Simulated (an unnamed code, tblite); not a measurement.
Isomers of Sn9Au⁺ (singlet), found by a short tight-binding search and relaxed with r2SCAN-D4/def2-SVP in the unnamed code.

In the def2 sets Au, Sn take a core potential; there is no spin–orbit coupling. The xTB rows come from tblite.

Other spin states weren't relaxed.

A:

| atom | x (Å) | y (Å) | z (Å) |
| --- | --- | --- | --- |
| Au1 | -1.2049 | 1.9130 | 1.5796 |
| Sn2 | -1.3654 | -1.7523 | -1.0118 |
| Sn3 | 1.7510 | -2.0346 | -1.0211 |
| Sn4 | 0.8552 | -0.0106 | 1.1809 |
| Sn5 | 0.0531 | -2.7400 | 1.5792 |
| Sn6 | 3.0009 | 0.8521 | -0.5230 |
| Sn7 | 0.4916 | 0.5102 | -2.3361 |
| Sn8 | 0.7429 | 2.7941 | -0.2953 |
| Sn9 | -2.1554 | 1.2223 | -0.9343 |
| Sn10 | -2.1689 | -0.7542 | 1.7817 |

B:

Cartesian coordinates in Å:
```
Au 1.9215 -2.2900 -1.0145
Sn -0.5449 -1.3521 2.9398
Sn 1.0283 0.8220 1.8627
Sn 0.5290 -0.6357 -2.8514
Sn -2.3093 -0.3865 -1.7630
Sn -0.0933 1.6170 -1.1141
Sn -2.0755 0.6145 1.2521
Sn -0.5610 3.1881 1.2687
Sn -0.5557 -1.8948 0.0804
Sn 2.6609 0.3174 -0.6606
```

**Question.** Estimate which lies lowest at each level, and how far above it the others are (kJ/mol).

**Answer.** 
```json
{"level": "GFN1-xTB", "A": "0.0", "B": "68.5"}
{"level": "GFN2-xTB", "A": "21.3", "B": "0.0"}
{"level": "PBE-D4/def2-SVP", "A": "0.0", "B": "15.6"}
{"level": "r2SCAN-D4/def2-SVP", "A": "0.0", "B": "8.1"}
{"level": "PBE0-D4/def2-SVP", "A": "0.0", "B": "10.5"}
```
Point groups (tolerance 0.1 Å): A Cs, B not assigned. Lower isomers may exist.

Wall time of the runs with 10 atoms in the input: PBE-D4/def2-SVP single point in the unnamed code (2 runs), 20 to 21 s each on 6 threads; r2SCAN-D4/def2-SVP single point in the unnamed code (2 runs), 41 to 53 s each on 6 threads; PBE0-D4/def2-SVP single point in the unnamed code (2 runs), 44 to 72 s each on 6 threads. They ran on AMD EPYC. The hosts were shared, and the unnamed code was a development build.
